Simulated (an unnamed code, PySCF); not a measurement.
Constitutional and geometric isomers with formula CH10Si3. Isolated molecules, 0 K electronic values unless said otherwise. Strings in code marks are SMILES.

Quantity: electronic energy of isomers of CH10Si3 relative to `C[SiH2][SiH2][SiH3]`, in eV.

Level 1: B3LYP/cc-pVTZ // B3LYP-D3(BJ)/def2-TZVP (unnamed code)
Level 2: PBE-D3(BJ)/def2-TZVP // B3LYP-D3(BJ)/def2-TZVP (PySCF)
Level 3: PBE0/cc-pVTZ // B3LYP-D3(BJ)/def2-TZVP (unnamed code)
Level 4: r2SCAN/cc-pVTZ // B3LYP-D3(BJ)/def2-TZVP (unnamed code)

| species | level 1 | level 2 | level 3 | level 4 |
|---|---|---|---|---|
| `[SiH3]C[SiH2][SiH3]` | 0.149 | ? | 0.203 | 0.163 |
| `C[SiH]([SiH3])[SiH3]` | 0.029 | ? | 0.031 | 0.029 |
| `[SiH3]C([SiH3])[SiH3]` | 0.176 | 0.221 | 0.259 | ? |

Fill in the missing entries.


- `[SiH3]C[SiH2][SiH3]`, level 2: 0.188
- `C[SiH]([SiH3])[SiH3]`, level 2: 0.025
- `[SiH3]C([SiH3])[SiH3]`, level 4: 0.166
